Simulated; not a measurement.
Final energies of Ti(OH)4 in kcal/mol relative to the state "singlet", each level at its own relaxed geometry (unnamed code in def2-TZVP; open shells unrestricted; singlets unrestricted at PBE, unrestricted at r2SCAN, unrestricted at B3LYP (VWN5), unrestricted at PBE0). A star marks a level that ends at another structure (bonds, symmetry or shape) than PBE0. Multiplicity 5 is not shown (unconverged, doubtful, dissociated or too high). These are local relaxations, not a global search.

The multiplicity alone is fixed; the levels may sit in different spatial states of the open shells.

The structure taken as zero, at PBE0/def2-TZVP:

```xyz
9

Ti     0.0620    -0.1087    -0.0766
O      1.4832    -0.5842    -1.0833
H      2.3174    -0.1327    -1.2167
O      0.5626     0.1224     1.6383
H      0.4396     0.8825     2.2084
O     -0.6126     1.4608    -0.6461
H     -1.4425     1.6746    -1.0733
O     -1.1757    -1.4060    -0.2125
H     -1.6340    -1.9087     0.4618
```
Charge 0, spin multiplicity 1.

```json
[
 {"state": "triplet", "ends at PBE0 as": "bonds of the start, four-coordinate with largest angles of 124° and 115° (C1)", "PBE": "86.9*", "r2SCAN": "85.5", "B3LYP (VWN5)": "80.8", "PBE0": "81.4"},
 {"state": "singlet", "ends at PBE0 as": "bonds of the start, tetrahedral (C1)", "PBE": "0.0", "r2SCAN": "0.0", "B3LYP (VWN5)": "0.0", "PBE0": "0.0"}
]
```

* triplet, PBE: same bonds, four-coordinate with largest angles of 121° and 119° (C1); against PBE0: sorted bond angles differing by up to 15°.
